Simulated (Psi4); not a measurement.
F$_{3}$Sb (SMILES [F][Sb]([F])[F]), singlet, at a GFN2-xTB geometry (core potentials on Sb). Base run: HF/def2-TZVP in Psi4.

Geometry (Å):
```xyz
4

Sb     0.0018    -0.0027     0.4026
F     -1.2611    -0.9271    -0.7611
F     -0.1818     1.5603    -0.7494
F      1.4327    -0.6180    -0.7711
```
All else is at Psi4's defaults (density fitting).
Base energy -537.79345 Eh.

The base run was repeated with changes; each row names its change, and settings that it needs were set with it.

| change | ΔE vs base (kcal/mol) | <S^2> | SCF cycles | dipole (D) |
|---|---|---|---|---|
| base | 0.000 | 0.000 | 8 | 5.78 |
| charge = 0; multiplicity = 5 | 293.3 | 6.064 | 65 | 1.72 |
| charge = 0; multiplicity = 3 | 119.3 | 2.025 | 14 | 5.29 |
| reference = unrestricted | 0.000 | 0.000 | 8 | 5.78 |
| charge = 1; multiplicity = 2; reference = restricted open-shell | 294.3 | - | 10 | - |
| charge = 1; multiplicity = 4 | 403.2 | 3.806 | 26 | - |
| charge = 1; multiplicity = 2 | 287.8 | 0.838 | 13 | - |
| charge = 2; multiplicity = 1 | 782.5 | 0.000 | 11 | - |
| charge = 0; multiplicity = 3; reference = restricted open-shell | 123.5 | - | 10 | 5.49 |
| charge = -1; multiplicity = 2 | -0.487 | 0.762 | 11 | - |

Open shells are given as the SCF converged; they aren't shown to be the lowest states, and a large step between rows can be another state.

All states are at the same geometry, so the differences are vertical. Another spin state of an ion may lie lower. Anions depend strongly on diffuse functions, and one that lies above the neutral species isn't bound at this level. A row whose <S^2> is well above S(S+1) is a mixture of spin states.
